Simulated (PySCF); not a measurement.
cyanoethylene (C₃H₃N), singlet, at a GFN2-xTB geometry.

Input for PySCF:
```python
from pyscf import gto, scf, mp

mol = gto.M(
    atom='''
C    -0.18079014   -1.61580414    0.00036893
C     0.56661727   -0.51823197   -0.00249564
C     0.00984574    0.77832356    0.00014554
H    -1.25731398   -1.56538366    0.00488629
H     0.26122400   -2.59764951   -0.00171648
H     1.64864793   -0.55402136   -0.00703253
N    -0.43237074    1.83590426    0.00224997
''',
    basis='def2-svp',
    verbose=4,
)

mf = scf.RHF(mol)
mf.kernel()

pt = mp.MP2(mf)
pt.kernel()
print('E(MP2) = %.10f' % pt.e_tot)
```

What is the computed nuclear repulsion energy (PySCF with MP2/def2-SVP)?

90.9896 Eh

What is the computed total energy (MP2/def2-SVP)?

-170.1861 Eh

Estimate the MP2 correlation energy that MP2/def2-SVP returns for this input.

-0.5496 Eh

What is the computed SCF-reference dipole moment (MP2/def2-SVP)?

4.21 D

Estimate the SCF-reference HOMO-LUMO gap that MP2/def2-SVP returns for this input.

13.25 eV
